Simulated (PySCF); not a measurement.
Species: C3H9NOSi.
Numbering: `[CH2:1]=[CH:2][O:3][SiH2:4][NH:5][CH3:6]` (hydrogens: H7, H8 on C1; H9 on C2; H10, H11 on Si4; H12 on N5; H13, H14, H15 on C6)

Cartesian coordinates in Å at the PBE0-D3(BJ)/def2-SVP level; atoms count from 1:
```
atom  x, y, z in Å
C1     2.776    1.349    0.294
C2     2.012    0.270    0.123
O3     1.018    0.201   -0.784
Si4   -0.169   -0.995   -0.866
N5    -1.473   -0.841    0.233
C6    -2.513    0.159    0.166
H7     3.579    1.335    1.032
H8     2.617    2.250   -0.303
H9     2.177   -0.638    0.723
H10   -0.677   -0.856   -2.253
H11    0.490   -2.299   -0.562
H12   -1.395   -1.300    1.134
H13   -3.496   -0.260    0.439
H14   -2.326    1.035    0.815
H15   -2.601    0.535   -0.865
```

Computed with PySCF at PBE0/pcSseg-1, non-relativistic, on one gas-phase PBE0-D3(BJ)/def2-SVP geometry that isn't relaxed in the solvent. The solvent is an IEF-PCM continuum (Bondi radii, 1.10 Å for H, scaled by 1.2). The model holds no explicit solvent molecules, cavitation or dispersion.

```
run  E − E(gas) (kJ/mol)  HOMO (eV)  HOMO–LUMO gap (eV)  dipole (D)
gas                 0.00      -6.59                7.33        2.19
  P               -15.23      -6.71                7.37        2.63
  Q               -18.73      -6.74                7.36        2.73
```

Question: The runs were made in dimethylsulfoxide and tetrahydrofuran. Which run belongs to which solvent?

Answer: P = tetrahydrofuran, Q = dimethylsulfoxide. The dielectric constants are 7.426 (tetrahydrofuran), 46.83 (dimethylsulfoxide), and the energy falls further as ε rises. In this model the ground state sees the solvent through ε alone.

Question: How constant is the ratio of the lowering to (ε − 1)/(2ε + 1)?

Answer: 
| solvent | (ε − 1)/(2ε + 1) | E − E(gas) (kJ/mol) | ratio (kJ/mol) | polarisation term (kJ/mol) |
| --- | --- | --- | --- | --- |
| tetrahydrofuran | 0.405 | -15.23 | -37.6 | -16.66 |
| dimethylsulfoxide | 0.484 | -18.73 | -38.7 | -20.96 |

The ratio changes by +3.0 % in size from tetrahydrofuran to dimethylsulfoxide. The polarisation term is half the interaction of the solute with the induced surface charges.

Cost: 3 timed runs behind this (PBE0/pcSseg-1 NMR shielding; inputs of 15 atoms) took 14 to 16 s of wall time each, on one thread of Arm Neoverse V2. The hosts were shared, so the times are rough.
